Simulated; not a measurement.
**One elementary step**

Start structure (C$_{2}$H$_{8}$AlN, singlet), relaxed at PBE0-D4/def2-TZVP:

```
12
angstrom
Al -0.6836 0.5266 -0.0504
N 0.5595 -0.7339 -0.1207
C 0.5190 -1.9932 -0.8316
C -0.3645 2.1448 0.9908
H -0.4024 3.0351 0.3545
H -2.0130 0.2383 -0.8707
H 1.4283 -0.6127 0.3788
H -0.4335 -2.0886 -1.3590
H 1.3143 -2.0767 -1.5823
H 0.6051 -2.8566 -0.1604
H -1.1350 2.2784 1.7570
H 0.6060 2.1387 1.4939
```

The step: C₂H₈AlN ([CH3][NH][AlH][CH3]) → CH₃Al ([CH2][AlH]) + CH₅N ([CH3][NH2]) (still joined by a long Al–N bond); bonds formed: N2–H5; bonds broken: C4–H5; bonds weakened to dative contacts: Al1–N2. Program: an electronic-structure code. Basis: def2-TZVPP and def2-QZVPP. Cores are frozen in the correlated methods. Extrapolation: Hartree–Fock as exp(−7.88 √X), correlation as X^−2.97. Energies below are by CCSD(T) at an estimated basis limit (MP2 extrapolated from triple and quadruple zeta, plus CCSD(T) − MP2 in triple zeta).

(1) What are the electronic barrier and the energy of the step, from the start structure to the end structure? (Judge from chemistry; the value comes from the calculation.)

The T1 diagnostic stays at or below 0.015. The restricted Hartree–Fock reference is unstable towards an unrestricted one at one or more of these structures.

Results:

(1) By the calculation: Barrier 297.8 kJ/mol; step energy 215.7 kJ/mol (uphill); reverse barrier, their difference, 82.1 kJ/mol. Barrier and step energy count from the start structure, the reverse barrier from the end structure.

The saddle point: One imaginary mode of 1487i cm⁻¹.
```tsv
pair	start (Å)	saddle (Å)	end (Å)
N2–H5	3.92	1.27	1.02
Al1–N2	1.77	1.94	2.03
C4–H5	1.09	1.57	2.85
```

Zero-point energy (harmonic, PBE0-D4): ZPE is 253.7 kJ/mol at the start and 242.0 kJ/mol at the saddle, so the barrier goes from 297.8 to 286.1 kJ/mol.

Labels in which every atom is bracketed show which atoms are joined, not bond orders.

For scale, one of the runs: CCSD(T)/def2-TZVPP, 247 basis functions, launched by `dft run in.yaml --threads 4 --pin off --events-out ev --progress --plain --max-ram 9574MiB`. Time: 110 s of wall clock on 4 CPU threads of an Intel Xeon; the host was shared. Peak host memory: 5 GiB.
